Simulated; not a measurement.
The numbers below are computed, except where a source is named.
Species: Md2+. Configuration: [Rn] 5f12 6d1 (not the ground configuration). Code: a radial shooting solver on a logarithmic mesh with Libxc functionals. Model: scalar-relativistic Kohn-Sham, PBEsol, spin-polarised, spherical densities, finite nucleus; open shells are filled with parallel spins first (spin-orbit coupling, left out, can overturn this in heavy ions); Fermi nuclear charge, rms radius 5.89 fm (estimated from 0.836 A^(1/3) + 0.57 fm).

X-ray form factor f0, the Fourier transform of the density (f0(0) = 99):

| sin(theta)/lambda (1/angstrom) | f0 (electrons) |
|---|---|
| 0.05 | 98.000 |
| 0.1 | 95.224 |
| 0.15 | 91.203 |
| 0.2 | 86.511 |
| 0.25 | 81.613 |
| 0.3 | 76.826 |
| 0.4 | 68.208 |
| 0.5 | 61.093 |
| 0.6 | 55.253 |
| 0.8 | 46.237 |
| 1 | 39.597 |
| 1.25 | 33.329 |
| 1.5 | 28.316 |
| 2 | 20.622 |

Time and hardware: the run behind this took 0.37 s (wall time) on one thread (processor not recorded).
